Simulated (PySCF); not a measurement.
Compound: C7H10F2.
Numbering: `[F:1][C@@H:2]1[CH2:3][CH2:4][C:5]2([CH2:6][CH2:7]2)[C@@H:8]1[F:9]`

Geometry (GFN2-xTB, Å), atoms numbered from 1 in this order:
```xyz
19
C7H10F2 angstrom
F     -2.149    1.027    0.873
C     -1.820    0.258   -0.218
C     -1.461   -1.151    0.242
C     -0.045   -0.999    0.806
C      0.594    0.112   -0.018
C      1.716    0.939    0.534
C      1.975   -0.021   -0.587
C     -0.510    0.763   -0.844
F     -0.443    2.133   -0.856
H     -2.675    0.314   -0.898
H     -2.170   -1.513    0.984
H     -1.473   -1.820   -0.619
H      0.519   -1.929    0.744
H     -0.098   -0.699    1.855
H      2.081    0.689    1.519
H      1.722    1.996    0.319
H      2.163    0.385   -1.570
H      2.527   -0.924   -0.375
H     -0.464    0.450   -1.897
```

NICS = −σ at a ghost point: NICS(0) at the centroid of the ring atoms, NICS(1) 1 Å to either side along the normal of their mean plane, zz for the tensor component along that normal. Level: GIAO PBE0/pcSseg-1 (PySCF, non-relativistic, gas phase) on the GFN2-xTB geometry, one conformer.

Ring bond lengths (Å), with Mayer bond orders in brackets: C2–C3 1.525 (1.02), C3–C4 1.532 (1.02), C4–C5 1.524 (0.98), C5–C8 1.525 (0.94), C8–C2 1.537 (0.97); C5–C6 1.499 (0.94), C6–C7 1.498 (0.97), C7–C5 1.500 (0.94).

Question: Give the NICS values of each ring in ppm.

Answer: 
| ring | type | NICS(0) | NICS(1), two faces | NICS(1)zz, two faces | rms pucker (Å) | centre to ring atoms, mean (Å) |
| --- | --- | --- | --- | --- | --- | --- |
| C2–C3–C4–C5–C8 | 5-membered carbocycle; formal bonds all single | -3.1 | -3.7 / -1.3 | -2.9 / 0.9 | 0.17 | 1.28 |
| C5–C6–C7 | 3-membered carbocycle; formal bonds all single | -44.2 | -7.9 / -8.4 | -20.8 / -21.7 | 0.00 | 0.87 |

Question: What do they say, and how far can they be read as aromaticity?

Answer: 
- C2–C3–C4–C5–C8: mean NICS(1)zz -1.0 ppm, near zero. C2, C3, C4, C5, C8 have four or more neighbours, and the NICS criterion for π rings isn't applied. The two faces differ by 3.8 ppm, so no symmetry operation interchanges them.
- C5–C6–C7: mean NICS(1)zz -21.3 ppm, shielded. C5, C6, C7 have four or more neighbours; no verdict on aromaticity is drawn. NICS(0) lies 36 ppm below the mean NICS(1).

Question: What is the mean of the two in-plane components of NICS at the first NICS(1) probe listed for ring C2–C3–C4–C5–C8, 1 Å off the ring?

Answer: The isotropic value is a third of the trace: (3 × -3.7 − (-2.9))/2 = -4.1 ppm.

Question: Give the inner angles of the rings and the Hirshfeld charges of the ring atoms.

Answer: 
- C2–C3–C4–C5–C8: C2 103.1° (+0.055 e), C3 103.7° (-0.077 e), C4 105.1° (-0.070 e), C5 107.5° (-0.005 e), C8 104.8° (+0.057 e); sum 524.2° against 540° for a flat convex ring.
- C5–C6–C7: C5 59.9° (-0.005 e), C6 60.1° (-0.090 e), C7 60.0° (-0.094 e); sum 180.0° against 180° for a flat convex ring.

Question: How shielded are the nuclei of the rings and their hydrogens (means over atoms taken as equivalent)?

Answer: 
```tsv
atoms	environment	σ isotropic (ppm)
C2	sp3 C–F carbon	89.2
C3	ring CH2 carbon	154.6
C4	ring CH2 carbon	150.5
C5	sp3 carbon at a ring junction	163.4
C6	three-membered-ring carbon	173.5
C7	three-membered-ring carbon	168.8
C8	sp3 C–F carbon	85.8
H10	methine hydrogen	26.52
H11	methylene hydrogen	29.61
H12	methylene hydrogen	30.07
H13	methylene hydrogen	30.17
H14	methylene hydrogen	29.11
H15	methylene hydrogen	31.25
H16	methylene hydrogen	30.33
```

The list is cut; further classes of hydrogen are left out.

Timing: the PBE0/pcSseg-1 NMR shielding run behind this (19 atoms in its input) needed 75 s on one thread of Arm Neoverse N1, with a peak memory of 0.9 GiB. The machine was shared with other jobs.
